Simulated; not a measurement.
All-electron atom: Ac3+ in [Rn].

Calculated with a radial shooting solver on a logarithmic mesh with Libxc functionals: scalar-relativistic Kohn-Sham, BLYP, spin-polarised, spherical densities, finite nucleus; Fermi nuclear charge, rms radius 5.6697 fm.

Energy parts (eV):
| part | energy |
|---|---|
| total | -699098.79 |
| kinetic | 810670.50 |
| electron-nucleus | -1757903.22 |
| Hartree | 260249.00 |
| exchange-correlation | -12115.07 |

Orbitals (lengths in bohr, moments of r in powers of bohr):
| orbital | occ. | eigenvalue (eV) | <1/r> | <r^2> |
|---|---|---|---|---|
| 1s | 2 | -107020.6 | 115.7 | 0.0002873 |
| 2s | 2 | -19777.43 | 27.25 | 0.004311 |
| 2p | 6 | -16622.76 | 23.16 | 0.003790 |
| 3s | 2 | -4948.359 | 10.07 | 0.02761 |
| 3p | 6 | -4064.398 | 8.909 | 0.02926 |
| 3d | 10 | -3255.419 | 8.297 | 0.02431 |
| 4s | 2 | -1245.567 | 4.381 | 0.1287 |
| 4p | 6 | -956.2873 | 3.884 | 0.1492 |
| 4d | 10 | -651.0138 | 3.507 | 0.1639 |
| 4f | 14 | -322.5574 | 3.154 | 0.1688 |
| 5s | 2 | -284.2102 | 1.944 | 0.5698 |
| 5p | 6 | -196.8156 | 1.680 | 0.7262 |
| 5d | 10 | -101.7657 | 1.372 | 1.048 |
| 5f | 0 | -20.7548 | 0.7775 | 3.562 |
| 6s | 2 | -61.9246 | 0.8245 | 2.812 |
| 6p | 6 | -41.0284 | 0.6671 | 4.155 |
| 6d | 0 | -20.9090 | 0.4564 | 8.584 |
| 7s | 0 | -20.6172 | 0.3642 | 13.48 |

The highest occupied level is 6p at -41.028 eV. The electron density at the nucleus is 5.312e+06 e/bohr^3 (large components only). The density falls to 0.001 e/bohr^3 at r = 3.70 bohr. For comparison, the ionisation energy in NIST's Atomic Spectra Database is 45 eV (semi-empirical). In exact Kohn-Sham theory the highest level is minus the ionisation energy, but local and semilocal functionals leave it too shallow, through self-interaction and a potential that decays too fast; potentials with the right tail come closer.

Run on one thread of a shared host, so times are rough (Intel(R) Xeon(R) Platinum 8488C): 0.36 s of CPU time, 0.38 s wall, 16 iterations on 2297 mesh points.

Beside tabulated values, note that scalar-relativistic runs lack spin-orbit coupling.
